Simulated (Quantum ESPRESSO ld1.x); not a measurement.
Q: The aim is the plutonium ion Pu+ in [Rn] 5f6 7s1. This ld1.x (Quantum ESPRESSO 7.5) run was made with `OMP_NUM_THREADS=1 ld1.x < ld1.in > ld1.out`. Can the result be used? Name any fault.

```
 &input
    zed=94.0,
    iswitch=1,
    rel=1,
    dft='PZ',
    config='[Rn] 5f6 7s1',
    verbosity='high',
    rmax=5000.0,
    prefix='ld1',
    max_out_wfc=37,
    file_charge='ld1.rho',
 /
```

Output (excerpt):

```
     Program LD1 v.7.5 starts

     --------------------------- All-electron run ----------------------------

     scalar relativistic calculation

     atomic number is 94.00
     dft =PZ   lsd =0 sic =0 latt =0  beta=0.20 tr2=1.0E-14
     Exchange-correlation= PZ
                           (   1   1   0   0   0   0   0)
     mesh =2633 r(mesh) =4977.61041 a.u. xmin = -8.00 dx = 0.00800
     1 Ry =  13.60569312 eV, c = 137.03599908

     n l     nl                  e(Ry)          e(Ha)          e(eV)
     1 0     1S 1( 2.00)   -8990.826934844   -4495.413467422-122326.4321974
     2 0     2S 1( 2.00)   -1695.306291302    -847.653145651 -23065.8171489
     2 1     2P 1( 6.00)   -1396.929499274    -698.464749637 -19006.1940816
     3 0     3S 1( 2.00)    -431.225620037    -215.612810019  -5867.1234530
     3 1     3P 1( 6.00)    -348.905910451    -174.452955226  -4747.1067464
     4 0     4S 1( 2.00)    -111.449982701     -55.724991350  -1516.3542632
     4 1     4P 1( 6.00)     -84.599761948     -42.299880974  -1151.0383993
     3 2     3D 1(10.00)    -280.080729462    -140.040364731  -3810.6924547
     5 0     5S 1( 2.00)     -25.260830370     -12.630415185   -343.6911060
     5 1     5P 1( 6.00)     -16.842945748      -8.421472874   -229.1599511
     4 2     4D 1(10.00)     -58.489853749     -29.244926874   -795.7950009
     6 0     6S 1( 2.00)      -4.081432594      -2.040716297    -55.5307194
     5 2     5D 1(10.00)      -8.246630857      -4.123315428   -112.2011287
     4 3     4F 1(14.00)     -31.090084480     -15.545042240   -423.0021486
     6 1     6P 1( 6.00)      -2.117862785      -1.058931392    -28.8149911
     5 3     5F 1( 6.00)      -0.612789609      -0.306394804     -8.3374274
     7 0     7S 1( 1.00)      -0.678079931      -0.339039965     -9.2257474

     final scf error:  1.7E-15 reached in  38 iterations

     Etot =  -59112.442271 Ry,  -29556.221136 Ha, -804265.749294 eV

     Ekin =   70269.160422 Ry,   35134.580211 Ha,  956060.632718 eV
     Encl = -150333.610171 Ry,  -75166.805085 Ha,-2045392.966052 eV
     Eh   =   21904.556882 Ry,   10952.278441 Ha,  298026.678931 eV
     Exc  =    -952.549405 Ry,    -476.274703 Ha,  -12960.094891 eV
```

A: Yes, it can be used (harmless). The line at issue: rmax=5000.0. The energy moves by less than 1e-5 hartree against the default mesh (-29556.221 hartree).

Of two timed runs behind this, the shorter needed 0.74 s of wall time and the longer 0.88 s, on one thread (processor not recorded).
